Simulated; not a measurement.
The numbers below are computed, except where a source is named.
Cf30+, configuration [Xe] 4f14 (the NIST ground configuration). Level of theory: non-relativistic Kohn-Sham, LDA (Slater exchange, Perdew-Wang correlation), spin-unpolarised, spherical densities, point nucleus; relativity is left out, which matters for an element this heavy (a radial shooting solver on a logarithmic mesh with Libxc functionals).

Normalised radial functions P(r) = r R(r), r in bohr:

```
   r/bohr * 3d, o 4f, + 5p (the largest magnitude, 2.88, reaches the edge; | marks zero, & curves that meet)
0.0009887                             &
 0.001287                             &
 0.001663                             &
 0.002165                             &
  0.00282                             &
 0.003642                             &
 0.004743                             &
 0.006176                             &+
 0.008042                             &+
  0.01039                             & +
  0.01353                             o*+
  0.01761                             o *+
  0.02293                             o  *+
  0.02963                             o    &
  0.03858                             o   +    *
  0.05023                             |o+           *
  0.06541                            +| o                 *
  0.08449                        +    |   o                    *
     0.11                       +     |       o                  *
   0.1433                         +   |           o           *
   0.1851                             |  +            o*
    0.241                             |       +*        o
   0.3138                             |  *   +         o
   0.4086                          +  |*          o
   0.5278                 +           *      o
   0.6872               +             *  o
   0.8948                     +       *o
    1.165                          +  &
    1.505                             &
     1.96                             &
```

3d: eigenvalue -5155.7 eV, 0 radial nodes, <r> = 0.130 bohr, 90 % of the charge inside 0.200 bohr. 4f: eigenvalue -1382.0 eV, 0 radial nodes, <r> = 0.304 bohr, 90 % of the charge inside 0.463 bohr. 5p: eigenvalue -972.18 eV, 3 radial nodes at r = 0.0614, 0.169, 0.385 bohr, <r> = 0.638 bohr, 90 % of the charge inside 0.891 bohr.

Time and hardware: the calculation behind this took 0.1 s (wall time) on one thread (processor not recorded).
